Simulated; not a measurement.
CH8B2N2 (`BNBNC`). Charge 0, multiplicity 1.

```
atom   x (Å)   y (Å)   z (Å)
  B1  -1.708   0.732  -0.545
  N2  -1.310  -0.601  -0.376
  B3  -0.194  -1.201   0.331
  N4   1.034  -0.586   0.566
  C5   1.540   0.692   0.119
  H6  -1.039   1.625  -0.116
  H7  -2.742   0.962  -1.105
  H8  -1.984  -1.286  -0.690
  H9  -0.323  -2.326   0.730
 H10   1.691  -1.112   1.116
 H11   1.350   1.493   0.840
 H12   2.617   0.631  -0.048
 H13   1.069   0.977  -0.821
```

Task: What are the harmonic wavenumbers in cm⁻¹ at PBE0-D4/def2-TZVP (finite differences of forces, unscaled)? (Best estimate.)

Result: the program gave: 97, 156, 230, 291, 333, 375, 608, 646, 845, 871, 915, 960, 999, 1021, 1123, 1144, 1189, 1221, 1317, 1404, 1450, 1482, 1484, 1496, 1562, 2573, 2590, 2658, 3037, 3099, 3141, 3598, 3652.

Task: Is this a minimum?

Result: Yes, all 33 modes are real.

Task: Give the ideal-gas thermochemistry at 298.15 K and 1 bar (rigid rotor, harmonic oscillator; point group C1, symmetry number 1).

Result: Zero-point energy 284.5 kJ/mol; H(298) − E = 304.2 kJ/mol; entropy 326.3 J/(mol·K), of which translation 161.8, rotation 107.5, vibration 57.0; G(298) − E = 207.0 kJ/mol. Modes under 100 cm⁻¹ are hindered rotations or soft bends, so the harmonic entropy is rough.

Task: And at 400, 500, 600, 800 and 1000 K?

Result: 
```json
{"T (K)": "400", "H − E (kJ/mol)": "316.1", "S (J/mol/K)": "360.4", "G − E (kJ/mol)": "172.0"}
{"T (K)": "500", "H − E (kJ/mol)": "330.3", "S (J/mol/K)": "391.9", "G − E (kJ/mol)": "134.3"}
{"T (K)": "600", "H − E (kJ/mol)": "346.6", "S (J/mol/K)": "421.5", "G − E (kJ/mol)": "93.7"}
{"T (K)": "800", "H − E (kJ/mol)": "384.3", "S (J/mol/K)": "475.6", "G − E (kJ/mol)": "3.8"}
{"T (K)": "1000", "H − E (kJ/mol)": "427.3", "S (J/mol/K)": "523.4", "G − E (kJ/mol)": "-96.2"}
```

Task: Rotational constants (cm⁻¹)?

Result: 0.2962, 0.1229, 0.08982.

Wall times of runs on this molecule (13 atoms): PBE0-D4/def2-TZVP relaxation, 15 s; PBE0-D4/def2-TZVP vibrational analysis, 88 s. They ran on 4 threads of Intel Xeon 6975P-C. The hosts were shared, and the program was a development build.
